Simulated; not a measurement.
Input (RI-MP2/def2-TZVPPD):
A basis named .json is the Basis Set Exchange file of that set.

Input:
```yaml
crystal:
  periodic: [false, false, false]
  atoms:
    - {symbol: Si, position_ang: [-0.00000000, -0.00000000, -1.11076541]}
    - {symbol: S, position_ang: [0.00000000, 0.00000000, 0.97191974]}
basis:
  gaussian:
    orbitals: def2-TZVPPD.json
    fitting: {mean_field: def2-universal-jkfit, correlation: def2-TZVPPD-RIFIT.json}
total_charge: 1
magnetization: {spin_polarized: true, initial_magnetization: 1}
correlation: {method: mp2, electrons: outside_noble_gas}
```

End of the output:

```
integrals: 0.02 GiB planned
256 factors; integrals over basis functions are off by at most 1.3e0 eV
278 factors; integrals over basis functions are off by at most 7.3e-1 eV
mean field: 0.15 GiB planned
mean field evaluation 1: about -18665.5327 eV, gradient 2.5e1 eV
mean field evaluation 2: about -18664.6234 eV, gradient 3.0e1 eV
mean field evaluation 4: about -18670.4575 eV, gradient 1.4e0 eV
mean field evaluation 8: about -18670.5258 eV, gradient 3.2e-1 eV
mean field evaluation 16: about -18671.0265 eV, gradient 2.0e0 eV
mean field evaluation 32: about -18670.5053 eV, gradient 1.2e0 eV
mean field evaluation 64: about -18670.2174 eV, gradient 1.0e1 eV
mean field evaluation 96: about -18670.8660 eV, gradient 4.4e0 eV
mean field evaluation 128: about -18671.5082 eV, gradient 8.3e-1 eV
mean field evaluation 160: about -18670.1349 eV, gradient 2.9e0 eV
mean field -18671.51977916 eV, -686.1656958735 hartree, gradient 3.6e-6 eV, S^2 0.764507; 19 other end points of the search recorded, 0 dependent functions left out
10 core orbitals not correlated
reference -18671.51977916 eV, -686.1656958735 hartree; 5, 4 occupied and 84, 85 virtual orbitals, 278 factors
second order -5.65105438 eV of doubles, -0.00000000 eV of singles
Total energy: -18677.17083354 eV, -686.3733682916 hartree
```
